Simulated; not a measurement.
Gas-phase electronic energies from the program, PBE0-D4/def2-TZVP geometries. CCSD(T)/CBS is the MP2 limit (def2-TZVPP, def2-QZVPP) plus CCSD(T) − MP2 in def2-TZVPP, frozen cores. DFT in def2-TZVPP. One conformer a species, not always the lowest.

`CB(C)[SiH2]F` + `CBO` → `CBO[SiH2]F` + `CBC`  (cleavage of the Si–B bond)

`CB(C)[SiH2]F`:

```xyz
13

C    -1.605    0.423    0.162
B    -0.104    0.005    0.159
C     0.611   -0.443    1.473
Si    0.971    0.013   -1.552
F     0.158    0.653   -2.788
H    -2.149   -0.482   -0.157
H    -2.000    0.690    1.146
H    -1.872    1.188   -0.570
H    -0.065   -0.883    2.211
H     1.488   -1.084    1.353
H     0.979    0.494    1.923
H     2.233    0.797   -1.410
H     1.353   -1.372   -1.953
```

`CBO`:

Cartesian coordinates in Å:
```
C 0.032 0.998 0.126
B -0.235 -0.521 -0.102
O 0.800 -1.396 -0.039
H 1.080 1.229 0.325
H -0.575 1.367 0.961
H -0.296 1.574 -0.747
H -1.341 -0.945 -0.333
H 0.534 -2.305 -0.192
```

`CBO[SiH2]F`:

Z-matrix (Å, degrees):
```
C
B 1 1.556
H 1 1.096 2 110.0
H 1 1.096 2 109.7 3 -115.1
H 1 1.091 2 113.8 3 122.6
O 2 1.363 1 120.6 3 -123.2
H 2 1.207 1 121.5 3 56.6
Si 6 1.637 2 131.8 1 -177.5
F 8 1.591 6 108.3 2 101.6
H 8 1.479 6 110.8 2 -16.6
H 8 1.475 6 108.1 2 -141.8
```

`CBC`:

Z-matrix (Å, degrees):
```
C
B 1 1.558
H 1 1.093 2 113.7
H 1 1.102 2 105.5 3 114.6
H 1 1.092 2 115.1 3 -128.0
C 2 1.557 1 123.5 3 143.0
H 2 1.204 1 118.3 3 -36.9
H 6 1.102 2 105.4 1 -101.6
H 6 1.093 2 113.8 1 143.8
H 6 1.093 2 115.0 1 15.7
```

**Question.** Is it downhill or uphill in electronic energy at CCSD(T)/CBS, and by how much? (Best estimate.)

**Answer.** Computed: Downhill: ΔE = -1.31 eV.

**Question.** What do these levels give: r2SCAN-D4, ωB97X-V, PBE0, CCSD(T)/def2-TZVPP, HF/CBS(def2), CCSD/CBS(def2)? (An estimate is asked.)

**Answer.** The program gave: r2SCAN-D4 -1.24, ωB97X-V -1.26, PBE0 -1.15, CCSD(T)/def2-TZVPP -1.30, HF/CBS(def2) -1.62, CCSD/CBS(def2) -1.35 eV.

Largest T1 diagnostic among the species: 0.012.

The D4 term adds +0.03 eV with B3LYP and +0.02 eV with PBE0; it sums over pairs of atoms, weighted by their polarisabilities, and B3LYP, whose exchange is more repulsive, gets the larger term. From PBE to PBE0 (25 % exact exchange), in def2-TZVPP and without D4, ΔE moves by −0.10 eV. In def2-TZVPP, CCSD(T) changes the Hartree–Fock value by +0.28 eV (the triples alone add +0.04 eV) and MP2 changes it by +0.22 eV.

B3LYP here is the variant with VWN-RPA as its local correlation; programs differ in this.

Wall-clock times of runs on species here (8 to 13 atoms): PBE0-D4/def2-TZVPP single point (4 runs), 1.2 to 3 s each; r2SCAN-D4/def2-TZVPP single point (4 runs), 2 to 4.5 s each; wB97X-V/def2-TZVPP single point (4 runs), 3.2 to 7.5 s each; PBE0-D4/def2-TZVP relaxation (4 runs), 9.5 to 43 s each; CCSD(T)/def2-TZVPP single point (4 runs), 17 s to 2.5 min each; PBE0-D4/def2-TZVP vibrational analysis (3 runs), 39 s to 2.1 min each. They ran on 2 to 4 threads of Arm Neoverse V1 or Intel Xeon Platinum 8488C (where recorded). Some hosts were shared with other jobs. The program was a development build.
